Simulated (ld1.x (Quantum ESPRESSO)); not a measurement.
Rh PAW: all-electron and pseudo phase curves

* Element: rhodium (Rh)
* Generator: ld1.x (Quantum ESPRESSO) 7.5
* Type: PAW
* Functional: PBE
* Relativity: scalar-relativistic
* Frozen core: [Ar] 3d10 4s2
* Valence charge: 15
* Reference configuration: 4p6 4d8 5s1 5p0
* Partial waves: 5s (bound): rcut 1.90, rcutus 2.55 bohr; 5s channel at 0.05 Ry: rcut 1.90, rcutus 2.55 bohr; 4p (bound): rcut 1.45, rcutus 1.75 bohr; 5p (bound, empty): rcut 1.45, rcutus 1.75 bohr; 4d (bound): rcut 2.05, rcutus 2.25 bohr; 4d channel at 0.3 Ry: rcut 2.05, rcutus 2.25 bohr
* Local potential: all-electron potential smoothed inside 2.40 bohr (lloc = -2)
* Core correction: a·sin(br)/r model core, default radius (ld1.x builds one for every PAW set, though the input has nlcc=.false.)
* Augmentation charge: PSQ, inside the norm-conserving radii

The phase is arctan(r·u′/u) with u = r·R(r), unwrapped; energies in Ry, scanned from -6 to 5 Ry. A pole is an energy at which the radial function vanishes at the test radius. The pseudo phase is shifted by a multiple of π to meet the all-electron one at the reference energy, and phase errors are pseudo minus all-electron; the curves can meet again beyond the range given. Levels narrower than the energy grid can be missing from the lists of poles.

```json
{"channel": "s", "radius (bohr)": "2.75", "reference energy (Ry)": "-0.32", "poles, all-electron": "1.67", "poles, pseudo": "1.66, 4.39", "unbroken range about the reference energy with phases within 0.05 rad": "below 3.3", "phase error 1 Ry above the reference energy (rad)": "-0.000"}
{"channel": "p", "radius (bohr)": "2.75", "reference energy (Ry)": "-0.06", "poles, all-electron": "-3.68, 2.81", "poles, pseudo": "-3.68, 2.83", "unbroken range about the reference energy with phases within 0.05 rad": "the whole range", "phase error 1 Ry above the reference energy (rad)": "+0.001"}
{"channel": "d", "radius (bohr)": "2.75", "reference energy (Ry)": "-0.44", "poles, all-electron": "-0.19, 4.96", "poles, pseudo": "-0.19", "unbroken range about the reference energy with phases within 0.05 rad": "the whole range", "phase error 1 Ry above the reference energy (rad)": "-0.000"}
```

Phases in the d channel:

| E (Ry) | all-electron | pseudo |
| --- | --- | --- |
| -6.00 | 1.423 | 1.423 |
| -5.48 | 1.417 | 1.417 |
| -4.96 | 1.409 | 1.409 |
| -4.44 | 1.400 | 1.400 |
| -3.92 | 1.389 | 1.389 |
| -3.40 | 1.375 | 1.375 |
| -2.88 | 1.357 | 1.357 |
| -2.36 | 1.333 | 1.333 |
| -1.84 | 1.296 | 1.296 |
| -1.32 | 1.226 | 1.226 |
| -0.80 | 0.949 | 0.949 |
| -0.28 | -1.480 | -1.480 |
| 0.24 | -1.766 | -1.766 |
| 0.76 | -1.904 | -1.904 |
| 1.28 | -2.108 | -2.108 |
| 1.80 | -2.648 | -2.644 |
| 2.32 | -3.792 | -3.782 |
| 2.84 | -4.323 | -4.317 |
| 3.36 | -4.511 | -4.506 |
| 3.88 | -4.606 | -4.600 |
| 4.40 | -4.665 | -4.659 |
| 4.92 | -4.710 | -4.702 |

The run behind this took 1.9 s of wall time on one thread (processor not recorded).
